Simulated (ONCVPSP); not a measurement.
## K: ONCV pseudisation with PBE, scalar-relativistic reference atom.

ONCVPSP 4.0.1 input, shortened (lines: element, Z, core and valence counts, functional; n l f; lmax; l rc ep ncon nbas qcut; lloc lpopt rc5 dvloc0; l nproj debl; icmod fcfact rcfact), PBE, scalar-relativistic:

```
  K 19.00    3    4        4      upf
    1    0    2.00
    2    0    2.00
    2    1    6.00
    3    0    2.00
    3    1    6.00
    3    2    0.50
    4    0    0.50
    3
    0    2.15    0.00    3    7    4.90
    1    1.30    0.00    4    7    6.50
    2    4.00    0.00    5    9    2.60
    3    3.20    0.28    4    7    3.60
    4    5    1.10    0.00
    0    2    1.80
    1    2    3.60
    2    2    1.10
    3    2    3.60
    3    3.00    1.35
```

All-electron outer shells of the reference configuration (PBE, scalar-relativistic, ld1.x):

| shell | level (eV) | outermost node (bohr) | outermost maximum (bohr) |
| --- | --- | --- | --- |
| 2p | -281.15 | – | 0.26 |
| 3s | -36.35 | 0.48 | 1.08 |
| 3p | -19.82 | 0.45 | 1.15 |
| 4s | -2.87 | 1.58 | 3.93 |
| 3d | -0.38 | – | 7.81 |

Results:

- Cutoffs needed: 12 Ha and 55 Ha (the cutoffs (Ha) at which the residual kinetic energy of the hardest occupied pseudo-wave falls to 1 and 0.1 mHa per electron)
- Ghost test: no bound ghost flagged; GHOST(+) flagged for d at 1.07 eV, f at 360.6 eV
- Configuration tests: 4 of 4 tests not solved or not reliable
- rms error of d²Exc/dni dnj: 1.76 mHa without and 0.69 mHa with the model core

Generation and tests took about 5 s on one core of a shared server CPU.
